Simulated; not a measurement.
Calculated with an electronic-structure code (gas phase, PBE0-D4/def2-TZVP geometries, no zero-point term in ΔE). CBS: MP2 limit from def2 TZ/QZ plus the TZ coupled-cluster correction, frozen cores. This one scheme is used for every species. DFT in def2-TZVPP. One conformer a species, not always the lowest.

`OBO` + `CC[SiH2]SC` → `CS[SiH2]BO` + ethanol  (formal exchange of groups at a B–O bond)

`OBO`:

Cartesian coordinates in Å:
```
O 0.699 0.522 -0.658
B -0.197 -0.292 -0.031
O -0.594 0.004 1.228
H 0.918 0.231 -1.545
H -0.650 -1.269 -0.557
H -0.177 0.804 1.563
```

`CC[SiH2]SC`:

Cartesian coordinates in Å:
```
C 2.045 -0.257 -0.041
C 0.983 0.733 -0.504
Si -0.542 -0.073 -1.237
S -1.500 -1.415 0.114
C -1.994 -0.238 1.406
H 2.910 0.253 0.390
H 2.404 -0.872 -0.871
H 1.647 -0.939 0.714
H 1.387 1.410 -1.268
H 0.668 1.378 0.324
H -0.183 -0.917 -2.408
H -1.505 0.985 -1.655
H -2.604 0.565 0.991
H -2.590 -0.793 2.129
H -1.127 0.181 1.916
```

`CS[SiH2]BO`:

Cartesian coordinates in Å:
```
C 0.525 0.640 1.812
S 0.190 1.880 0.529
Si -0.792 0.642 -0.909
B 0.441 -0.879 -1.458
O 0.193 -2.170 -1.147
H 1.016 1.162 2.633
H 1.190 -0.143 1.449
H -0.401 0.200 2.184
H -1.129 1.552 -2.036
H -2.066 0.103 -0.331
H 1.470 -0.677 -2.041
H -0.638 -2.310 -0.685
```

`CCO`:

Cartesian coordinates in Å:
```
C -0.264 0.002 0.874
C 0.268 0.374 -0.493
O 0.633 -0.751 -1.265
H -0.489 0.897 1.460
H 0.467 -0.597 1.422
H -1.188 -0.579 0.791
H 1.180 0.969 -0.394
H -0.464 0.994 -1.029
H -0.142 -1.310 -1.367
```

CCSD(T)/CBS gives +245.3 kJ/mol.

Q: Another level gave +238.5 kJ/mol. Which?
A. MP2/def2-TZVPP
B. HF/def2-TZVPP
C. PBE/def2-TZVPP
D. ωB97X-V/def2-TZVPP

A: D. ωB97X-V 238.5, HF/def2-TZVPP 246.2, PBE 227.1, MP2/def2-TZVPP 257.8 kJ/mol.

Largest T1 diagnostic among the species: 0.013.

The D4 term adds +4.9 kJ/mol with B3LYP and +2.8 kJ/mol with PBE0; it sums over pairs of atoms, weighted by their polarisabilities, and B3LYP, whose exchange is more repulsive, gets the larger term. From PBE to PBE0 (25 % exact exchange), in def2-TZVPP and without D4, ΔE moves by +8.0 kJ/mol.

B3LYP here is the variant with VWN-RPA as its local correlation; programs differ in this.

CCSD(T)/CBS has its own doubt, a few kJ/mol and more with outer-core shells, so smaller differences from it don't rank the levels.

Wall-clock times of runs on species here (6 to 15 atoms): PBE0-D4/def2-TZVPP single point (4 runs), 2.2 to 4.9 s each on 2 to 4 threads, plus one NVIDIA H100 GPU for one of the runs; wB97X-V/def2-TZVPP single point (4 runs), 3.2 to 12 s each on 2 to 4 threads, plus one NVIDIA H100 GPU for one of the runs; CCSD(T)/def2-TZVPP single point (4 runs), 6.5 s to 4 min each on 2 to 4 threads, plus one NVIDIA H100 GPU for one of the runs; PBE0-D4/def2-TZVP vibrational analysis, 63 s on 2 threads. They ran on AMD EPYC 7R13 or Arm Neoverse V1 (where recorded). Some hosts and some GPUs were shared with other jobs. The program was a development build.
